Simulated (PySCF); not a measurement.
Cards and structures have been mixed up. Pair them.

Structures:
1. `BNBCOC`
2. `C=Cc1c[n+](ccc1)[AlH3-]`
3. `CP(CO)c1ccco1`
4. `C1=[CH][GeH]([c]2ccccc2)[CH]=C1`

Card P (geometry PBE0-D3(BJ)/def2-SVP):
* Rotational constants A, B, C: 2.430, 1.038, 0.895 GHz
* Static isotropic polarisability (CAM-B3LYP/def2-SVPD): 102.7 au
* Vertical ionisation energy (ΔSCF CAM-B3LYP/def2-SVPD): 8.80 eV
* Strongest line among the 10 lowest singlet transitions (TDDFT CAM-B3LYP/def2-SVPD): S2 at 5.85 eV (212 nm, f = 0.289)
* Lowest triplet excitation (Tamm–Dancoff) (TDA CAM-B3LYP/def2-SVPD): 3.82 eV
* Point group: C1

Card Q (geometry PBE0-D3(BJ)/def2-SVP):
- Rotational constants A, B, C: 2.965, 0.794, 0.632 GHz
- Static isotropic polarisability (B3LYP/def2-SVPD): 128.9 au
- 13C chemical shifts (computed TMS as zero) by class (GIAO HF/pcSseg-1): 161.4 (1 C), 160.2 (1 C), 147.9 (1 C), 138.1 (1 C), 135.6 (1 C), 126.7 (1 C), 123.8 (1 C) ppm
- Isotropic shieldings of nuclei other than C and H, by class (GIAO HF/pcSseg-1): -24 (1 N), 461 (1 Al) ppm
- Strongest line among the 10 lowest singlet transitions (TDDFT B3LYP/def2-SVPD): S6 at 5.20 eV (238 nm, f = 0.261)

Card R (geometry PBE0-D3(BJ)/def2-SVP):
- Rotational constants A, B, C: 10.607, 1.646, 1.451 GHz
- Static isotropic polarisability (B3LYP/def2-SVPD): 69.7 au
- Isotropic shieldings of nuclei other than C and H, by class (GIAO HF/pcSseg-2): 61 (1 B), 65 (1 B), 105 (1 N), 353 (1 O) ppm
- Lowest triplet excitation (Tamm–Dancoff) (TDA B3LYP/def2-SVPD): 5.38 eV
- HOMO energy (B3LYP/def2-SVPD): -7.51 eV

Card S (geometry PBE0-D3(BJ)/def2-SVP):
* Rotational constants A, B, C: 2.154, 0.521, 0.478 GHz
* Static isotropic polarisability (CAM-B3LYP/def2-SVPD): 140.2 au
* HOMO energy (CAM-B3LYP/def2-SVPD): -7.92 eV
* Strongest line among the 10 lowest singlet transitions (TDDFT CAM-B3LYP/def2-SVPD): S4 at 5.86 eV (212 nm, f = 0.102)
* Lowest singlet excitation (TDDFT CAM-B3LYP/def2-SVPD): 4.50 eV (276 nm, f = 0.049)
* 13C chemical shifts (computed TMS as zero) by class (GIAO PBE0/pcSseg-1): 153.9 (2 C), 140.8 (2 C), 139.7 (2 C), 137.2 (1 C), 135.2 (1 C), 133.8 (2 C) ppm

Each SMILES stands for a single optimised conformer of the isolated species, non-relativistic unless stated. Electronic properties by PySCF. NMR classes are plain means over equivalent atoms (diastereotopic ones count apart unless rotation or inversion swaps them), as if these changed places fast.

**Question.** Which card belongs to which structure?

**Answer.** P = 3, Q = 2, R = 1, S = 4. What ties each card to its structure:
- 1 (card R), C2H9B2NO, monoisotopic mass 85.1 u, 6 heavy atoms: an asymmetric top with C = 1.451 GHz, the highest such constant on the cards; polarisability 69.7 au for 46 electrons.
- 2 (card Q), C7H10AlN, monoisotopic mass 135.1 u, 9 heavy atoms: 7 C in 7 classes; the least shielded carbon (161.4 ppm) is an aromatic CH next to a ring nitrogen; an asymmetric top with C = 0.632 GHz; polarisability 128.9 au for 72 electrons.
- 3 (card P), C6H9O2P, monoisotopic mass 144.0 u, 9 heavy atoms: point group C1; an asymmetric top with C = 0.895 GHz; polarisability 102.7 au for 76 electrons.
- 4 (card S), C10H10Ge, monoisotopic mass 204.0 u, 11 heavy atoms: 10 C in 6 classes; the least shielded carbon (153.9 ppm) is an alkene CH carbon; an asymmetric top with C = 0.478 GHz, the lowest such constant on the cards; polarisability 140.2 au for 102 electrons. NMR values of atoms bound to Ge lack the spin–orbit term that these neighbours bring.

Wall time of the runs: HF/pcSseg-1 NMR shielding (19 atoms), 37 s on one thread; PBE0/pcSseg-1 NMR shielding (21 atoms), 41 s on 2 threads; HF/pcSseg-2 NMR shielding (15 atoms), 73 s on one thread; TDDFT CAM-B3LYP/def2-SVPD (2 runs, 18 to 21 atoms), 74 s to 3.4 min each on 1 to 2 threads; PBE0-D3(BJ)/def2-SVP geometry optimisation (4 runs, 15 to 21 atoms), 52 s to 4.3 min each on 1 to 2 threads; TDDFT B3LYP/def2-SVPD (2 runs, 15 to 19 atoms), 3.2 to 14 min each on one thread. They ran on various AMD EPYC and Arm Neoverse processors. The times give a sense of scale, and aren't a controlled comparison. The hosts were shared with other jobs.
